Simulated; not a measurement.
Starting geometry of a relaxation: C3H9Si (intended: SMILES [CH2][SiH](C)C), bond C4-H12 stretched by 0.9 A.

```xyz
13

C     -0.1747     1.9533     0.3446
Si    -0.0892     0.3006    -0.4727
C     -1.4106    -0.8663     0.2700
C      1.6071    -0.5213    -0.1637
H     -0.4680     2.8468    -0.1774
H      0.0371     2.0991     1.3898
H     -0.3169     0.4379    -1.9205
H     -1.3465    -1.8580    -0.1675
H     -2.4111    -0.4867     0.0898
H     -1.2838    -0.9675     1.3442
H      2.3925    -0.0307    -0.7331
H      1.5806    -2.4360    -0.6888
H      1.8831    -0.4706     0.8853
```
Charge 0, spin multiplicity 2.

Task: Does this structure survive relaxation with PBE0/def2-TZVP, unrestricted, and what comes out?

Result: After 12 energy evaluations the energy has fallen by 3.58 eV and the intended bonds are there. Against the start: Newly counted as bonds: C4–H12 (1.99 → 1.09 Å). The end point: first-order saddle, 58i cm⁻¹. The lowest imaginary mode moves mainly H5, H6.
Displaced along the imaginary mode, the structure relaxes by a further 0.009 eV and now the bonds are those of the previous point (now against before: another conformation, C–Si–C–H torsions 30/57/60° against 58/60°). The end point (Cs): minimum.

Final geometry:
```xyz
13

C     -0.0985     1.8624     0.3094
Si    -0.0585     0.1754    -0.4405
C     -1.4823    -0.8566     0.2064
C      1.5922    -0.6452    -0.1053
H     -1.0196     2.3500     0.6169
H      0.7908     2.4737     0.4356
H     -0.2179     0.3043    -1.9242
H     -1.4973    -1.8402    -0.2700
H     -2.4405    -0.3721     0.0022
H     -1.4023    -1.0042     1.2864
H      2.4156    -0.0384    -0.4905
H      1.6447    -1.6243    -0.5884
H      1.7505    -0.7872     0.9668
```

At the end point <S²> = 0.75. Bonds are judged by distance (1.2 times the sum of covalent radii, 1.32 for bridging hydrogen, 1.5 where pieces are held stiffly; atoms across a flat four-ring of two O, N, S or halogen bridges, and doubly bridged s-block atoms, are not joined).
